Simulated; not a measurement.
Reaction (atomization): `OC1=[CH][Ga]([F])[O]1` → 2 C• + F• + Ga• + 2 H• + 2 O•

Calculated with an electronic-structure code (gas phase, PBE0-D4/def2-TZVP geometries, no zero-point term in ΔE). CBS: MP2 limit from def2 TZ/QZ plus the TZ coupled-cluster correction, frozen cores. This one scheme is used for every species, atoms too. For atomizations the MP2-based limit and the directly extrapolated one differ by several kJ/mol either way, and by 10 to 25 for some Ge, Se and Sn compounds, so smaller differences from it don't rank the levels. DFT in def2-TZVPP. B3LYP here is the variant with VWN-RPA as its local correlation; programs differ in this. No spin–orbit coupling; open shells (•) take unrestricted orbitals. Spin–orbit coupling would lower the free atoms: a little for C, F, O; clearly for Ga. Bonds to Ga are less sure, by a few kJ/mol each and by 10 to 20 or more in all where they break to atoms, as the def2 sets lack core-valence functions. Scalar relativity is left out up to krypton. Each species was taken in one conformer, which may not be the lowest.

`OC1=[CH][Ga]([F])[O]1`:

Cartesian coordinates in Å:
```
O -0.766 -0.794 1.613
C -0.259 -0.270 0.508
C 0.648 0.762 0.448
Ga 0.551 0.560 -1.404
F 0.752 0.704 -3.109
O -0.660 -0.785 -0.642
H -1.370 -1.497 1.341
H 1.104 1.321 1.245
```

```
        level  ΔE (kJ/mol)
        B3LYP       3226.5
MP2/CBS(def2)       3461.2
```

(1) What does CCSD(T)/CBS give? (Best estimate.)

Largest T1 diagnostic among the species: 0.015.

Answers

(1) The program gave: +3297.3 kJ/mol. The listed levels differ from it by -70.8, 163.9 kJ/mol.

Leaving LDA and LC-ωPBE aside and taking each functional with its dispersion term where it has one, the values, not all of them listed here, spread over 362.9 kJ/mol, from BHLYP-D4 to PBE-D4. LDA lies +544.9 kJ/mol from PBE without D4, its usual overbinding. From r2SCAN to r2SCAN0 (25 % exact exchange), in def2-TZVPP and without D4, ΔE moves by −114.8 kJ/mol: exact exchange takes away binding that semilocal exchange gives to molecules.

Wall-clock times of runs on species here (8 atoms): PBE-D4/def2-TZVPP single point, 2 s; LC-wPBE/def2-TZVPP single point, 2.1 s; BHLYP-D4/def2-TZVPP single point, 3.2 s; PBE0-D4/def2-TZVP relaxation, 36 s; PBE0-D4/def2-TZVP vibrational analysis, 2 min; CCSD(T)/def2-TZVPP single point, 2.8 min. They ran on 4 threads of Arm Neoverse V2. The hosts were shared, so the times are rough. The program was a development build.
